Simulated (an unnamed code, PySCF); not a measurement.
CH5NSZn, SMILES C[S][Zn][NH2].

The structure is a stationary point at ωB97X-D3(BJ)/def2-SVP. The structure was generated by enumeration; whether it is a known compound was not checked. The values are those of a single conformer.

Vertical ionisation energy (IE) and electron affinity (EA) in eV. Rows of orbital energies are one-electron estimates. Where ΔSCF, EOM or ADC give a negative EA the extra electron is unbound and the value depends on the basis.

| level | IE | EA |
|---|---|---|
| −ε(HOMO), −ε(LUMO), M06-2X/def2-TZVP (PySCF) | 7.80 | 0.01 |
| −ε(HOMO), −ε(LUMO), PBE/def2-TZVP (PySCF) | 5.47 | 1.36 |
| ΔSCF, PBE0/def2-SVPD (unnamed code), final states of multiplicity 2 and 2 | 8.71 | -0.68 |
| ΔSCF, PBE/def2-SVPD (unnamed code), final states of multiplicity 2 and 2 | 8.36 | -0.55 |

**Question.** What vertical singlet–triplet gap does ΔSCF give with PBE0/def2-SVPD (unnamed code) and with PBE/def2-SVPD (unnamed code)? (An estimate is asked for; the answer gives what the named calculation found.)

**Answer.** 4.49 and 4.03 eV (triplet above singlet where positive).
